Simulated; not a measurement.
Isolated molecules relaxed with PBE0-D4/def2-TZVP; ΔE leaves out vibrations. CCSD(T)/CBS adds triple-zeta CCSD(T) − MP2 to the extrapolated MP2 energy (def2 sets, frozen cores). This one scheme is used for every species. Functionals use def2-TZVPP. B3LYP here is the variant with VWN-RPA as its local correlation; programs differ in this. HSE06 is defined as in plane-wave codes. def2 core potentials past Kr. For In outer-core shells are correlated without core-valence functions, which leaves a few kJ/mol of doubt a bond. Each species was taken in one conformer, which may not be the lowest.

`O=[C](O)[In]([OH])[OH]` + H₂ → `[OH][InH][OH]` + `O=CO`  (hydrogenolysis of the In–C bond)

`O=[C](O)[In]([OH])[OH]`:

Cartesian coordinates in Å:
```
O 2.232 0.737 -0.595
C 1.457 0.231 0.162
O 1.779 -0.151 1.408
In -0.637 -0.176 -0.288
O -2.140 1.112 -0.216
O -1.288 -1.915 -0.950
H 2.722 0.052 1.544
H -1.893 1.993 0.075
H -2.230 -1.883 -1.139
```

H₂:

```xyz
2

H     0.247   -0.280    0.008
H    -0.247    0.280   -0.008
```

`[OH][InH][OH]`:

Cartesian coordinates in Å:
```
O -1.119 0.579 -0.876
In -0.012 -0.460 0.402
O 1.807 0.301 0.319
H -2.036 0.301 -0.927
H -0.487 -1.750 1.389
H 1.848 1.028 -0.308
```

`O=CO`:

Cartesian coordinates in Å:
```
O -0.651 -0.431 1.084
C -0.283 -0.303 -0.045
O 0.644 0.564 -0.458
H -0.658 -0.882 -0.902
H 0.948 1.053 0.322
```

```
             level  ΔE (kJ/mol)  difference from CCSD(T)/CBS
       LDA (SPW92)        -40.3                         -0.4
            PBE-D4        -31.3                          8.6
         revPBE-D4        -27.7                         12.2
           BLYP-D4        -27.5                         12.4
            B97M-V        -50.7                        -10.8
           PBE0-D4        -43.4                         -3.5
          B3LYP-D4        -38.8                          1.1
        r2SCANh-D4        -41.5                         -1.6
        r2SCAN0-D4        -47.0                         -7.1
          HSE06-D4        -43.0                         -3.1
          BHLYP-D4        -50.7                        -10.8
      CAM-B3LYP-D4        -47.1                         -7.2
           ωB97M-V        -43.8                         -3.9
            B2PLYP        -43.0                         -3.1
          PBE-QIDH        -47.8                         -7.9
               PBE        -35.9                          4.0
            revPBE        -35.6                          4.3
              BLYP        -36.4                          3.5
            r2SCAN        -38.8                          1.1
              PBE0        -47.5                         -7.6
             B3LYP        -46.2                         -6.3
           r2SCANh        -43.0                         -3.1
           r2SCAN0        -48.6                         -8.7
             HSE06        -47.1                         -7.2
             BHLYP        -58.1                        -18.2
         CAM-B3LYP        -51.6                        -11.7
           LC-ωPBE        -51.9                        -12.0
       HF/def2-SVP        -80.4                        -40.5
     CCSD/def2-SVP        -54.7                        -14.8
     HF/def2-TZVPP        -74.0                        -34.1
    MP2/def2-TZVPP        -37.0                          2.9
SCS-MP2/def2-TZVPP        -42.8                         -2.9
   CCSD/def2-TZVPP        -49.4                         -9.5
CCSD(T)/def2-TZVPP        -41.8                         -1.9
     HF/def2-QZVPP        -74.3                        -34.4
    MP2/def2-QZVPP        -36.0                          3.9
SCS-MP2/def2-QZVPP        -42.0                         -2.1
      HF/CBS(def2)        -74.4                        -34.5
     MP2/CBS(def2)        -35.1                          4.8
    CCSD/CBS(def2)        -47.5                         -7.6
       CCSD(T)/CBS        -39.9                            0
```

Largest T1 diagnostic among the species: 0.018.

From PBE to PBE0 (25 % exact exchange), in def2-TZVPP and without D4, ΔE moves by −11.7 kJ/mol. Leaving LDA and LC-ωPBE aside and taking each functional with its dispersion term where it has one, the values spread over 23.2 kJ/mol, from B97M-V to BLYP-D4. LDA lies −4.5 kJ/mol from PBE without D4. In def2-TZVPP, CCSD(T) changes the Hartree–Fock value by +32.3 kJ/mol (the triples alone add +7.6 kJ/mol) and MP2 changes it by +37.1 kJ/mol.

CCSD(T)/CBS has its own doubt, a few kJ/mol and more with outer-core shells, so smaller differences from it don't rank the levels.

Wall-clock times of runs on species here (2 to 9 atoms): revPBE-D4/def2-TZVPP single point (4 runs), 0.1 to 3.3 s each; PBE0-D4/def2-TZVPP single point (4 runs), 0.05 to 3.2 s each; LC-wPBE/def2-TZVPP single point (3 runs), 1.6 to 2.8 s each; r2SCAN0-D4/def2-TZVPP single point (4 runs), 0.15 to 6.5 s each; PBE0-D4/def2-TZVP relaxation (4 runs), 0.15 to 66 s each; PBE0-D4/def2-TZVP vibrational analysis (4 runs), 0.15 s to 2.6 min each. They ran on 2 to 4 threads of AMD EPYC or Arm Neoverse V1 (where recorded). Some hosts were shared with other jobs. The program was a development build.
